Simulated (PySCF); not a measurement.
Someone meant to run PySCF with SCAN/3-21G on C$_{3}$H$_{9}$OSi, charge -1, singlet, geometry from GFN2-xTB (a state made from the parent by changing its charge) (in this run its highest filled SCF level lies above zero, so its values depend strongly on the basis, on diffuse functions most of all).

Here is a job for PySCF.
```python
from pyscf import gto, scf, dft

mol = gto.M(
    atom='''
C    -0.59511125    1.47704196   -0.91929580
Si    0.04681583    0.06294566    0.22966440
C     1.54044299   -0.63845232   -0.77480910
C    -1.29351204   -1.30673132   -0.01396323
O     0.34393828    0.46243812    1.68725803
H    -0.79483225    1.16009724   -1.94158935
H    -1.51677633    1.89790222   -0.52136093
H    -1.51677633    1.89790222   -0.52136093
H     0.13130142    2.28653779   -0.96382848
H     1.93975327   -1.52615906   -0.28750007
H     1.29532093   -0.91042244   -1.80017438
H     2.34590608    0.09273565   -0.81399341
H    -1.47838531   -1.56449408   -1.05550380
H    -2.24102937   -0.98891617    0.41748374
H    -0.99910443   -2.21917530    0.50150953
''',
    basis='3-21g',
    charge=-1,
    verbose=4,
)

mf = dft.RKS(mol)
mf.xc = 'scan'
mf.kernel()
```

What the program printed (banner, timings and long lists left out):

```
Traceback (most recent call last):
  File "input.py", line 3, in <module>
  File "site-packages/pyscf/gto/mole.py", line 119, in M
  File "site-packages/pyscf/gto/mole.py", line 2604, in build
  File "site-packages/pyscf/gto/mole.py", line 2392, in nelec
RuntimeError: Electron number 51 and spin 0 are not consistent
Note mol.spin = 2S = Nalpha - Nbeta, not 2S+1
```

Problem. Find the mistake and give the fix.

Solution. The line of atom 7 was pasted twice. The program stops before any SCF cycle: `RuntimeError: Electron number 51 and spin 0 are not consistent`. Mend: delete the second copy.
```diff
-H    -1.51677633    1.89790222   -0.52136093
```
The mended run converges to -481.84563 Eh.
